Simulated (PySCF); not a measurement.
Compound: C5H13O2P.
Structure used (PBE0-D3(BJ)/def2-SVP), in Å, numbered top down from 1:
```
atom  x, y, z in Å
C1    -2.1183    0.7863    1.1947
C2    -1.3651    0.8723   -0.1252
P3    -0.8101   -0.7694   -0.6915
C4    -0.0801   -0.4970   -2.3280
O5    -1.8568   -1.8395   -0.6196
C6     0.6415   -1.1485    0.3709
O7     1.5685   -0.1086    0.2933
C8     2.7211   -0.3230    1.0526
H9    -2.5689    1.7547    1.4578
H10   -1.4521    0.4970    2.0226
H11   -2.9173    0.0333    1.1298
H12   -2.0191    1.2646   -0.9221
H13   -0.4824    1.5291   -0.0630
H14   -0.8403   -0.0776   -3.0023
H15    0.2431   -1.4686   -2.7286
H16    0.7811    0.1826   -2.2566
H17    1.0592   -2.1178    0.0284
H18    0.2674   -1.3091    1.4029
H19    3.3797    0.5463    0.9175
H20    3.2627   -1.2326    0.7279
H21    2.4891   -0.4287    2.1300
```

Computed, not measured: PySCF, TDDFT wB97X-D/def2-SVPD, vertical, gas phase, core orbitals frozen in the response.

Transition dipole moments from the ground state, in atomic units and in the frame of the coordinates above (overall signs are arbitrary), for the states with f of 0.002 or more among the lowest 7:

```tsv
state	E (hartree)	μx	μy	μz
S1	0.2735	-0.256	0.316	-0.033
S2	0.2759	0.012	-0.033	-0.396
S3	0.2784	0.149	-0.140	-0.298
S4	0.2856	-0.156	0.234	-0.193
S5	0.2931	0.039	-0.053	-0.204
S6	0.3060	0.058	-0.065	-0.161
S7	0.3106	0.119	-0.050	-0.089
```

(1) Work out the oscillator strengths.

(2) Which bond between heavy atoms lies closest to the direction of the S1 transition dipole?

(3) What angle do the transition dipoles of S1 and S2 make?

(4) How is the summed strength of these states shared among x, y and z?

## Answers

(1) f = (2/3) ΔE |μ|² with ΔE in hartree (27.2114 eV).

| state | \|μ\|² (au) | \|μ\| (D) | f |
| --- | --- | --- | --- |
| S1 | 0.167 | 1.04 | 0.030 |
| S2 | 0.158 | 1.01 | 0.029 |
| S3 | 0.131 | 0.92 | 0.024 |
| S4 | 0.117 | 0.87 | 0.022 |
| S5 | 0.046 | 0.55 | 0.009 |
| S6 | 0.033 | 0.46 | 0.007 |
| S7 | 0.025 | 0.40 | 0.005 |

(2) C2–P3, at 30° from it; next P3–C6 at 45°.

(3) |cos θ| = |μa·μb| / (|μa| |μb|) = 0.00, so θ ≈ 90° (taken between 0 and 90°, since the signs are arbitrary).

(4) (2/3) Σ ΔE μα² gives 0.025 for x, 0.034 for y and 0.068 for z, 0.127 in all.

All these states lie below the vertical ionisation energy of 9.45 eV (ΔSCF).

The run took 7.4 min of wall time on one thread of an Arm Neoverse V1, no GPU, shared host, and the process peaked at 1.3 GiB of memory.

One conformer stands for the species.
